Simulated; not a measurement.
Results at the PBE0-D4/def2-TZVP geometry: HOMO energy (ωB97M-V/def2-TZVPP) -9.19 eV; HOMO–LUMO gap (PBE/def2-TZVPP) 5.31 eV; HOMO energy (PBE0/def2-TZVPP) -6.98 eV.

Each molecule was computed in one conformer, which needn't be the lowest.

Question: Which molecule gave them?
A. `CCS[Si](O)(O)O`
B. `CSC`
C. `C=CS[Si](Cl)(Cl)Cl`
D. `C=CSC(F)(F)F`

Answer: A. The others give `C=CS[Si](Cl)(Cl)Cl`: -9.29, 4.47, -7.18; `CSC`: -8.46, 5.07, -6.23; `C=CSC(F)(F)F`: -9.26, 4.61, -7.12.

Wall time of a run on species here: PBE0-D4/def2-TZVP vibrational analysis, 67 s. It ran on 2 threads (processor not recorded). Development build of the program.
